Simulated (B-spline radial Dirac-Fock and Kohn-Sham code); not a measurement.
# Photoionisation of seaborgium ions at Mo Kα (17479.3 eV)

Method: Dirac-Hartree-Slater photoionisation with all multipoles and Dirac-Fock thresholds. Computed with a radial atomic solver. Cross sections in kb; a dash marks an empty subshell or a threshold above the photon energy.

| ion | configuration | total | 3p3/2 | 3d3/2 | 3d5/2 | 5p3/2 | 5f5/2 |
| --- | --- | --- | --- | --- | --- | --- | --- |
| Sg | [Rn] 5f14 6d4 7s2 | 28.55 | 6.26 | 3.97 | 4.67 | 0.456 | 0.0272 |
| Sg⁺ | [Rn] 5f14 6d3 7s2 | 28.55 | 6.26 | 3.97 | 4.67 | 0.456 | 0.0272 |
| Sg⁴⁺ | [Rn] 5f14 6d2 | 28.55 | 6.26 | 3.97 | 4.67 | 0.456 | 0.0273 |
| Sg⁶⁺ | [Rn] 5f14 | 28.55 | 6.26 | 3.97 | 4.67 | 0.457 | 0.0276 |
